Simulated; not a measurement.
# Two structures, one formula

The two ends of one reaction step of C₂H₉ClSi, singlet (PBE0-D4/def2-TZVP).

A:

```xyz
13
angstrom
Si -1.4935 0.6756 1.8318
C 1.5632 -0.0971 -0.9815
C 0.2809 -0.8767 -1.2117
H -2.1087 1.1534 3.0914
H -2.3946 -0.2773 1.1453
H -0.1819 0.0457 2.1056
H 1.4794 0.5634 -0.1154
Cl -1.1959 2.2963 0.6050
H 1.8074 0.5280 -1.8436
H 2.4105 -0.7649 -0.8080
H 0.0373 -1.5087 -0.3535
H -0.5657 -0.2071 -1.3821
H 0.3617 -1.5307 -2.0833
```

B:

```xyz
13
angstrom
Si -0.3441 -0.1935 1.4438
C 0.8893 -0.2998 0.0391
C 0.2992 -0.8672 -1.2490
H 0.2642 0.3731 2.6763
H -1.4877 0.6950 1.0604
H -0.9267 -1.5269 1.7529
H -1.2412 2.0979 -0.1622
Cl -0.9174 2.9760 -1.0449
H 1.2971 0.7014 -0.1356
H 1.7298 -0.9140 0.3803
H -0.1081 -1.8699 -1.0961
H -0.5090 -0.2376 -1.6293
H 1.0544 -0.9348 -2.0357
```

Basis: def2-TZVPP; cores frozen in the correlated methods. B3LYP uses VWN-RPA correlation.

(1) Which structure is lower at CCSD(T), and by how much? (Judge from chemistry; the value comes from the calculation.)

The T1 diagnostic stays at or below 0.009.

## Answers

(1) The calculation gives: A, by 97.0 kJ/mol (electronic energy, against the other). By their contacts, A is a complex of SiH₃Cl ([SiH3][Cl]) + C₂H₆ (CC) and B is a complex of C₂H₈Si (CC[SiH3]) + HCl.

All methods give the same order:

```csv
method,E(B) − E(A) (kJ/mol)
SPW92,82.1
PBE-D4,92.3
BLYP-D4,96.0
r2SCAN-D4,100.7
B97M-V,100.9
PBE0-D4,96.9
B3LYP-D4,99.9
r2SCAN0-D4,102.6
BHLYP-D4,106.2
CAM-B3LYP-D4,100.3
wB97X-V,101.2
wB97M-V,100.3
B2PLYP,102.8
PBE-QIDH,100.9
RPA on PBE,96.6
HF,119.8
MP2,100.3
CCSD,99.6
CCSD(T),97.0
```

Labels in which every atom is bracketed show which atoms are joined, not bond orders.

For scale, one of the runs: CCSD(T)/def2-TZVPP, 272 basis functions, launched by `dft run in.yaml --threads 8 --pin off --events-out ev --progress --plain --max-ram 19148MiB`. Hardware: 8 CPU threads of an Intel Xeon 6975P-C, shared host. Wall time 22 s; peak host memory 7.5 GiB.
